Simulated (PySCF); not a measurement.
MePhSiClSeBu: calculation and literature

Geometry:
| atom | x (Å) | y (Å) | z (Å) |
| --- | --- | --- | --- |
| C1 | 2.109 | 1.919 | -0.780 |
| C2 | 2.364 | 0.583 | -0.104 |
| C3 | 2.065 | -0.600 | -1.011 |
| C4 | 2.187 | -1.966 | -0.362 |
| Se5 | 0.989 | -2.312 | 1.172 |
| Si6 | -0.994 | -1.923 | 0.137 |
| C7 | -2.327 | -2.727 | 1.164 |
| Cl8 | -0.975 | -2.805 | -1.759 |
| C9 | -1.321 | -0.094 | -0.121 |
| C10 | -1.095 | 0.792 | 0.943 |
| C11 | -1.364 | 2.153 | 0.811 |
| C12 | -1.858 | 2.650 | -0.396 |
| C13 | -2.084 | 1.783 | -1.464 |
| C14 | -1.819 | 0.421 | -1.326 |
| H15 | 2.336 | 2.762 | -0.110 |
| H16 | 2.724 | 2.039 | -1.687 |
| H17 | 1.052 | 2.010 | -1.079 |
| H18 | 3.412 | 0.521 | 0.242 |
| H19 | 1.741 | 0.502 | 0.802 |
| H20 | 2.755 | -0.585 | -1.875 |
| H21 | 1.057 | -0.488 | -1.443 |
| H22 | 1.991 | -2.769 | -1.086 |
| H23 | 3.192 | -2.125 | 0.060 |
| H24 | -3.311 | -2.543 | 0.707 |
| H25 | -2.332 | -2.298 | 2.178 |
| H26 | -2.162 | -3.812 | 1.239 |
| H27 | -0.685 | 0.415 | 1.886 |
| H28 | -1.177 | 2.830 | 1.648 |
| H29 | -2.061 | 3.718 | -0.505 |
| H30 | -2.466 | 2.170 | -2.412 |
| H31 | -1.990 | -0.252 | -2.170 |

What is known from experiment: δ 77Se Se5 -60.0; δ 29Si Si6 20.0 ppm (measured; solution; U. Herzog, Habilitationsschrift, TU Bergakademie Freiberg, 2002/2003).

How the numbers were obtained: σ from GIAO-KT3/pcSseg-1, PBE0-D3(BJ)/def2-SVP structure, in PySCF 2.14 (gas phase, relativity neglected, rapidly exchanging positions averaged, a single conformation).

Task: Set the calculated values beside the experiment.

Result: 
Reference values: measured (solution; U. Herzog, Habilitationsschrift, TU Bergakademie Freiberg, 2002/2003).
| atoms | quantity | reference | computed |
| --- | --- | --- | --- |
| Se5 | δ 77Se vs Me2Se | -60.0 | -160.7 |
| Si6 | δ 29Si vs TMS | 20.0 | 40.6 |

Computed shifts are σ(ref) − σ with the named reference compound (TMS for H and C) calculated as an isolated molecule at the same level.

Relativistic effects, spin–orbit coupling among them, are left out; they matter for Se and for the light atoms bonded to it.

Timing: the KT3/pcSseg-1 NMR shielding run behind this (31 atoms in its input) took 2.8 min of wall time on 2 threads of Intel Xeon Platinum 8259CL, with a peak memory of 2.9 GiB. The host was shared with other jobs, which can slow a run.
